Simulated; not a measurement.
Compare A (`C[SiH](O)CF`) with its isomer B (`COC[SiH2]F`).

Calculated with an electronic-structure code (gas phase, PBE0-D4/def2-TZVP geometries, no zero-point term in ΔE). CCSD(T)/CBS is the MP2 limit (def2-TZVPP, def2-QZVPP) plus CCSD(T) − MP2 in def2-TZVPP, frozen cores. Functionals use def2-TZVPP. B3LYP here is the variant with VWN-RPA as its local correlation; programs differ in this. Each species was taken in one conformer, which may not be the lowest.

Problem. Which is lower in electronic energy at CCSD(T)/CBS, and by how much? (An estimate is asked.)

Solution. The program gave: A, by 12.9 kcal/mol.

Problem. Give E(B) − E(A) in kcal/mol with PBE-D4, CCSD(T)/def2-TZVPP, B3LYP, CCSD/def2-TZVPP, PBE0-D4, B3LYP-D4, MP2/def2-TZVPP. (Estimate.)

Solution. The calculation gave: PBE-D4 12.7, CCSD(T)/def2-TZVPP 12.2, B3LYP 11.9, CCSD/def2-TZVPP 12.2, PBE0-D4 13.1, B3LYP-D4 12.1, MP2/def2-TZVPP 13.0. None reverses the order clearly.

Largest T1 diagnostic: 0.011.

In def2-TZVPP, CCSD(T) changes the Hartree–Fock value by +1.5 kcal/mol (the triples alone add +0.0 kcal/mol) and MP2 changes it by +2.2 kcal/mol.

Wall times of runs on species here (12 atoms): PBE-D4/def2-TZVPP single point (2 runs), 1.7 to 2.9 s each; PBE0-D4/def2-TZVP vibrational analysis, 2.9 min. They ran on 4 threads of Intel Xeon Platinum 8259CL or Intel Xeon Platinum 8559C. The hosts were shared with other jobs. The program was a development build.
